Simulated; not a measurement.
The numbers below are computed, except where a source is named.
Species: the oxygen ion O+. Configuration: [He] 2s2 2p3.

Level of theory: non-relativistic Kohn-Sham, r2SCAN, spin-unpolarised, spherical densities, point nucleus; meta-GGA in the generalised Kohn-Sham scheme (a radial shooting solver on a logarithmic mesh with Libxc functionals).

Energy parts (Ry):
| part | energy |
|---|---|
| total | -148.68677 |
| kinetic | 148.31533 |
| electron-nucleus | -344.83797 |
| Hartree | 63.49509 |
| exchange-correlation | -15.65922 |

Orbitals (lengths in bohr, moments of r in powers of bohr; r(90%) holds 90 % of the orbital's charge):
orbital,occ.,eigenvalue (Ry),<r^2>,<1/r>,r(90%)
1s,2,-39.61032,0.05366,7.631,0.357
2s,2,-3.01401,1.410,1.337,1.72
2p,3,-1.81359,1.565,1.205,1.88

The highest occupied level is 2p at -24.675 eV. For comparison, the ionisation energy in NIST's Atomic Spectra Database is 35.121 eV (measured). In exact Kohn-Sham theory the highest level is minus the ionisation energy, but local and semilocal functionals leave it too shallow, through self-interaction and a potential that decays too fast; potentials with the right tail come closer.

Beside tabulated values, note that spin-unpolarised runs miss the spin-polarisation part of the exchange energy of open shells.

The run behind this took 0.06 s on one thread (processor not recorded).
